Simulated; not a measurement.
# Nudged elastic band run: Al24HO

Input:

```yaml
crystal:
  lattice:
    - [5.727565, 0.0, 0.0]
    - [4.295674, 7.440325, 0.0]
    - [0.0, 0.0, 18.014806]
  atoms:
    - { symbol: Al, position: [0.0, 0.0, 0.0555099] }
    - { symbol: Al, position: [0.5, 0.0, 0.0555099] }
    - { symbol: Al, position: [0.0, 0.3333333, 0.0555099] }
    - { symbol: Al, position: [0.5, 0.3333333, 0.0555099] }
    - { symbol: Al, position: [0.0, 0.6666667, 0.0555099] }
    - { symbol: Al, position: [0.5, 0.6666667, 0.0555099] }
    - { symbol: Al, position: [0.16622302, 0.1127829, 0.18530128] }
    - { symbol: Al, position: [0.66308415, 0.11163404, 0.18503122] }
    - { symbol: Al, position: [0.16481792, 0.44416604, 0.18501064] }
    - { symbol: Al, position: [0.66989462, 0.44245167, 0.18483673] }
    - { symbol: Al, position: [0.16576739, 0.77884834, 0.18548056] }
    - { symbol: Al, position: [0.66736544, 0.77514042, 0.18323773] }
    - { symbol: Al, position: [-0.16234786, 0.22629865, 0.31457896] }
    - { symbol: Al, position: [0.33479983, 0.22241087, 0.32113751] }
    - { symbol: Al, position: [-0.16507369, 0.5573338, 0.31752874] }
    - { symbol: Al, position: [0.33642413, 0.55815577, 0.31527341] }
    - { symbol: Al, position: [-0.17811768, 0.89079216, 0.31346168] }
    - { symbol: Al, position: [0.33215678, 0.89483225, 0.31719664] }
    - { symbol: Al, position: [-0.02739168, -0.00713794, 0.43777161] }
    - { symbol: Al, position: [0.49325243, 0.00176374, 0.45348267] }
    - { symbol: Al, position: [0.00648088, 0.34313088, 0.45331911] }
    - { symbol: Al, position: [0.52448087, 0.34057255, 0.4422341] }
    - { symbol: Al, position: [-0.001665, 0.66555171, 0.44662939] }
    - { symbol: Al, position: [0.49535459, 0.67443911, 0.4472679] }
    - { symbol: O, position: [0.24024278, 0.16760855, 0.52477304] }
    - { symbol: H, position: [0.15716227, 0.1219615, 0.55965956] }
basis:
  ecutwfc: 420.0
kpoints:
  mp_grid: { grid: [3, 2, 1] }
hamiltonian:
  xc: pbesol
  pseudopotentials: { kind: paw, paw: { folder: soft_1 } }
scf:
  occupations: { method: gaussian, width: 0.05 }
  lower_state_search: "off"
neb:
  images: 5
  f_tol: 0.03
  initial_path: idpp
  max_iterations: 43
  spring: { min: 2.0, max: 10.0 }
  constraints: [{ sites: [0, 1, 2, 3, 4, 5] }]
  final_atoms:
    - { symbol: Al, position: [0.0, 0.0, 0.0555099] }
    - { symbol: Al, position: [0.49999999, 0.0, 0.0555099] }
    - { symbol: Al, position: [-2.0e-08, 0.33333334, 0.0555099] }
    - { symbol: Al, position: [0.49999997, 0.33333334, 0.0555099] }
    - { symbol: Al, position: [-4.0e-08, 0.66666668, 0.0555099] }
    - { symbol: Al, position: [0.49999995, 0.66666668, 0.0555099] }
    - { symbol: Al, position: [0.16621906, 0.10860006, 0.18523066] }
    - { symbol: Al, position: [0.66903384, 0.10818579, 0.18339056] }
    - { symbol: Al, position: [0.16193415, 0.44726913, 0.18428279] }
    - { symbol: Al, position: [0.6670678, 0.44782564, 0.18534744] }
    - { symbol: Al, position: [0.16864881, 0.77678965, 0.18347634] }
    - { symbol: Al, position: [0.6675656, 0.77371468, 0.1829923] }
    - { symbol: Al, position: [-0.16739601, 0.2220062, 0.31343798] }
    - { symbol: Al, position: [0.33458926, 0.21843601, 0.31345754] }
    - { symbol: Al, position: [-0.16652386, 0.56208879, 0.31515699] }
    - { symbol: Al, position: [0.32379236, 0.55927908, 0.31253611] }
    - { symbol: Al, position: [-0.16834185, 0.88947591, 0.31157186] }
    - { symbol: Al, position: [0.33184193, 0.88937201, 0.31845681] }
    - { symbol: Al, position: [-0.00636351, -0.00453416, 0.45392018] }
    - { symbol: Al, position: [0.51794354, -0.01254221, 0.45998778] }
    - { symbol: Al, position: [-0.00339092, 0.33736369, 0.44407442] }
    - { symbol: Al, position: [0.49720355, 0.33418039, 0.43555077] }
    - { symbol: Al, position: [-0.00303094, 0.65944238, 0.48061537] }
    - { symbol: Al, position: [0.49685632, 0.6615432, 0.44255266] }
    - { symbol: O, position: [0.16282748, 0.11579259, 0.49069149] }
    - { symbol: H, position: [0.87169547, -0.17349393, 0.40660628] }
  order_check: true
```

Launched with:

```bash
$ dft run input.yaml --threads 2 --pin off --max-ram 5120MiB --backend cpu --events-out ev --progress --plain --runs-dir out
```

Output, in part (warnings, iteration lines):

```
NEB end point (image 0): max|allowed force component| = 1.573e-2 eV/Å (the criterion of neb.relax_end_points is 1.000e-2)
NEB end point (image 6): max|allowed force component| = 1.006e-2 eV/Å (the criterion of neb.relax_end_points is 1.000e-2)
NEB iter   1: max|band force component| = 3.147e0 eV/Å  barrier→ = 1.9248 eV  barrier← = 2.2192 eV  Δτ_max = 0.2000 Å  (78 SCF iters)
NEB iter   2: max|band force component| = 2.859e0 eV/Å  barrier→ = 1.3720 eV  barrier← = 1.6664 eV  Δτ_max = 0.2000 Å  (44 SCF iters)
NEB iter   3: max|band force component| = 2.510e0 eV/Å  barrier→ = 0.5144 eV  barrier← = 0.8088 eV  Δτ_max = 0.1123 Å  (44 SCF iters)
NEB iter   4: max|band force component| = 2.751e0 eV/Å  barrier→ = 0.3872 eV  barrier← = 0.6815 eV  Δτ_max = 0.0510 Å  (41 SCF iters)
NEB iter   5: max|band force component| = 1.907e0 eV/Å  barrier→ = 0.2372 eV  barrier← = 0.5315 eV  Δτ_max = 0.1045 Å  (39 SCF iters)
NEB iter   6: max|band force component| = 3.000e0 eV/Å  barrier→ = 0.1144 eV  barrier← = 0.4088 eV  Δτ_max = 0.2000 Å  (40 SCF iters)
NEB iter   7: max|band force component| = 2.382e0 eV/Å  barrier→ = 0.1645 eV  barrier← = 0.4588 eV  Δτ_max = 0.2000 Å  (40 SCF iters)
NEB iter   8: max|band force component| = 2.447e0 eV/Å  barrier→ = 0.2715 eV  barrier← = 0.5658 eV  Δτ_max = 0.2000 Å  (41 SCF iters)
[... lines left out ...]
Error: NEB band did not converge after 43 iterations: max|band force component| = 1.05e0 eV/Å (threshold 3.0e-2); raise `neb.max_iterations` in a new run, which can start from the last band evaluated (`neb.initial_path`, with `crystal.atoms` and `neb.final_atoms` set to its first and last images), …
```

The run ended unconverged. The band didn't meet its force threshold, so its energies are provisional: the largest band force was still 1.05 eV/Å, and over the last iterations the top stayed at 0.00 eV. Neighbouring images lie up to 2.4 Å apart, so the band is torn or far too coarse. Inner images lie below an end point, which means an intermediate or an end that isn't the lowest structure nearby. Limits of this set-up: coarse k mesh, thin slab, slab without dipole correction, PAW files made for another functional.

Final band (atoms are numbered from 1 in the order of the input):

```json
{"image": "0", "path coordinate (Å)": "0.00", "energy (eV)": "0.000", "O25–H26 (Å)": "0.98", "Al19–O25 (Å)": "3.06"}
{"image": "1", "path coordinate (Å)": "1.54", "energy (eV)": "-0.020", "O25–H26 (Å)": "0.98", "Al19–O25 (Å)": "1.94"}
{"image": "2", "path coordinate (Å)": "3.09", "energy (eV)": "-0.564", "O25–H26 (Å)": "2.29", "Al19–O25 (Å)": "1.81"}
{"image": "3", "path coordinate (Å)": "4.84", "energy (eV)": "-0.800", "O25–H26 (Å)": "2.61", "Al19–O25 (Å)": "1.82"}
{"image": "4", "path coordinate (Å)": "6.62", "energy (eV)": "-0.600", "O25–H26 (Å)": "2.37", "Al19–O25 (Å)": "1.82"}
{"image": "5", "path coordinate (Å)": "9.03", "energy (eV)": "-1.007", "O25–H26 (Å)": "3.00", "Al19–O25 (Å)": "1.85"}
{"image": "6", "path coordinate (Å)": "11.45", "energy (eV)": "-0.294", "O25–H26 (Å)": "3.86", "Al19–O25 (Å)": "1.86"}
```

Time of the run: 34 min on 2 threads of Arm Neoverse V2 (shared host), peak memory 1.7 GiB.
